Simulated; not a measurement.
Isoelectronic series with 27 electrons, each ion in its NIST ground configuration. All-electron calculation, scalar-relativistic Kohn-Sham, SCAN, spin-polarised, spherical densities, finite nucleus; open shells are filled with parallel spins first (spin-orbit coupling, left out, can overturn this in heavy ions); meta-GGA in the generalised Kohn-Sham scheme; Fermi nuclear charge, rms radius of each element as measured or else 0.836 A^(1/3) + 0.57 fm. Program: a radial shooting solver on a logarithmic mesh with Libxc functionals. Total energies (hartree) and orbital eigenvalues (hartree):

[
 {"ion": "Xe27+", "configuration": "[Ar] 3d9", "E (hartree)": "-7063.32427", "3d down": "-56.66552", "3d up": "-56.84016", "3p down": "-66.17098", "3p up": "-66.32302"},
 {"ion": "Sm35+", "configuration": "[Ar] 3d9", "E (hartree)": "-9682.2735", "3d down": "-89.52030", "3d up": "-89.73040", "3p down": "-101.9683", "3p up": "-102.1521"},
 {"ion": "Yb43+", "configuration": "[Ar] 3d9", "E (hartree)": "-12773.4025", "3d down": "-129.6612", "3d up": "-129.9071", "3p down": "-145.6953", "3p up": "-145.9115"},
 {"ion": "Pt51+", "configuration": "[Ar] 3d9", "E (hartree)": "-16373.0587", "3d down": "-177.1517", "3d up": "-177.4344", "3p down": "-197.6383", "3p up": "-197.8874"},
 {"ion": "Rn59+", "configuration": "[Ar] 3d9", "E (hartree)": "-20528.7435", "3d down": "-232.0744", "3d up": "-232.3951", "3p down": "-258.1446", "3p up": "-258.4271"},
 {"ion": "Pu67+", "configuration": "[Ar] 3d9", "E (hartree)": "-25304.7154", "3d down": "-294.5274", "3d up": "-294.8875", "3p down": "-327.6261", "3p up": "-327.9426"},
 {"ion": "No75+", "configuration": "[Ar] 3d9", "E (hartree)": "-30791.0855", "3d down": "-364.6227", "3d up": "-365.0237", "3p down": "-406.5658", "3p up": "-406.9173"},
 {"ion": "Ds83+", "configuration": "[Ar] 3d9", "E (hartree)": "-37111.4277", "3d down": "-442.4871", "3d up": "-442.9303", "3p down": "-495.5296", "3p up": "-495.9175"}
]

Timing: 8 timed runs behind this needed 0.17 to 0.21 s of wall time each (median 0.18 s), on one thread (processor not recorded).
